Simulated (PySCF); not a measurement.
CH, charge +1, singlet, geometry from GFN2-xTB (a state made from the parent by changing its charge). Base run: B3LYP/def2-SVPD in PySCF.

Here is a job for PySCF.
```python
from pyscf import gto, scf, dft, solvent

mol = gto.M(
    atom='''
C    -0.00000000   -0.00000000   -0.17147693
H     0.00000000    0.00000000    1.02886157
''',
    basis='def2-svpd',
    charge=1,
    verbose=4,
)

mf = dft.RKS(mol)
mf.xc = 'b3lyp'
mf.kernel()
```

Base: HOMO-LUMO gap (eV) 4.64.

A changed run: ΔE vs base (kJ/mol) -130.0; HOMO-LUMO gap (eV) 4.68.

Q: Which change was made?
A) model = IEF-PCM; solvent = n-hexane
B) model = COSMO; solvent = n-hexane
C) model = SS(V)PE; solvent = n-hexane
D) model = C-PCM; solvent = n-hexane
E) model = IEF-PCM; solvent = methanol

A: B, model = COSMO; solvent = n-hexane

The base is the gas phase, so ΔE is the electrostatic part of solvation at a fixed geometry, without cavity and dispersion terms.
